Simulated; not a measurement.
Reactions of `Cl[SiH2]I`.

Computed with an electronic-structure code on PBE0-D4/def2-TZVP structures; ΔE is electronic, products minus reactants. CBS: MP2 limit from def2 TZ/QZ plus the TZ coupled-cluster correction, frozen cores. This one scheme is used for every species. DFT in def2-TZVPP. B3LYP here is the variant with VWN-RPA as its local correlation; programs differ in this. def2 core potentials past Kr. For Br, Ge, I, Se outer-core shells are correlated without core-valence functions, which leaves a few kJ/mol of doubt a bond. Scalar relativity is left out up to krypton. One conformer a species, not always the lowest.

| reaction | HF/CBS(def2) (kJ/mol) | B3LYP-D4 (kJ/mol) |
| --- | --- | --- |
| `Cl[SiH2]I` + CH₃NH₂ → `CN[SiH2]Cl` + HI | 12 | 11 |
| `Cl[SiH2]I` + `F[CH2][GeH2][Br]` → `FC[SiH2]I` + `[Cl][GeH2][Br]` | 11 | 14 |
| `Cl[SiH2]I` + `CCC` → `CC[SiH2]I` + `CCl` | 125 | 118 |
| `Cl[SiH2]I` + PH₃ → `P[SiH2]Cl` + HI | 71 | 61 |
| `Cl[SiH2]I` + `O[SiH](Cl)Cl` → `Cl[SiH2][SiH](Cl)Cl` + `OI` | 377 | 332 |
| `Cl[SiH2]I` + `C[Se]B(Cl)Cl` → `C[Se][SiH2]Cl` + `ClB(Cl)I` | 41 | 37 |
| `Cl[SiH2]I` + `CCC(O)Cl` → `Cl[SiH](Cl)I` + `CCCO` | -128 | -123 |

(1) Give the CCSD(T)/CBS values in the same order. (An estimate is asked.)

Largest T1 diagnostic: 0.013, for PH₃.

Answers

(1) The program gave: 17, 20, 119, 65, 348, 39, -126 kJ/mol.

Wall times of runs on species here (2 to 12 atoms): PBE0-D4/def2-TZVPP single point (21 runs), 0.35 to 8.5 s each; PBE0-D4/def2-TZVP vibrational analysis (18 runs), 3.6 s to 3.8 min each. They ran on 2 to 4 threads of various Arm Neoverse and Intel Xeon processors (where recorded). Some hosts were shared, and the program was a development build.
